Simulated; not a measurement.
Compare A (`C[C@H]1B[Si@@H]1F`) with its isomer B (`B[C@@H]1C[Si@@H]1F`).

Gas-phase electronic energies from the program, PBE0-D4/def2-TZVP geometries. CBS: MP2 limit from def2 TZ/QZ plus the TZ coupled-cluster correction, frozen cores. DFT in def2-TZVPP. B3LYP here is the variant with VWN-RPA as its local correlation; programs differ in this.

Problem. Which is lower in electronic energy at CCSD(T)/CBS, and by how much? (An estimate is asked.)

Solution. The calculation gave: B, by 18.6 kcal/mol.

Problem. Give E(B) − E(A) in kcal/mol with B3LYP-D4, ωB97M-V, PBE-D4, r2SCAN-D4, HF/def2-TZVPP, B3LYP, MP2/def2-TZVPP. (An estimate is asked.)

Solution. The calculation gave: B3LYP-D4 -16.5, ωB97M-V -19.9, PBE-D4 -13.8, r2SCAN-D4 -18.0, HF/def2-TZVPP -26.2, B3LYP -16.8, MP2/def2-TZVPP -19.9. None reverses the order clearly.

Largest T1 diagnostic: 0.013.

In def2-TZVPP, CCSD(T) changes the Hartree–Fock value by +8.1 kcal/mol (the triples alone add +1.9 kcal/mol) and MP2 changes it by +6.3 kcal/mol. From PBE to PBE0 (25 % exact exchange), in def2-TZVPP and without D4, E(B) − E(A) moves by −4.0 kcal/mol.

Wall times of runs on species here (11 atoms): PBE-D4/def2-TZVPP single point (2 runs), 2.8 to 4.2 s each; CCSD(T)/def2-TZVPP single point (2 runs), 2.5 to 3.3 min each. They ran on 4 threads of Arm Neoverse N1 or Arm Neoverse V1. The hosts were shared, and the program was a development build.
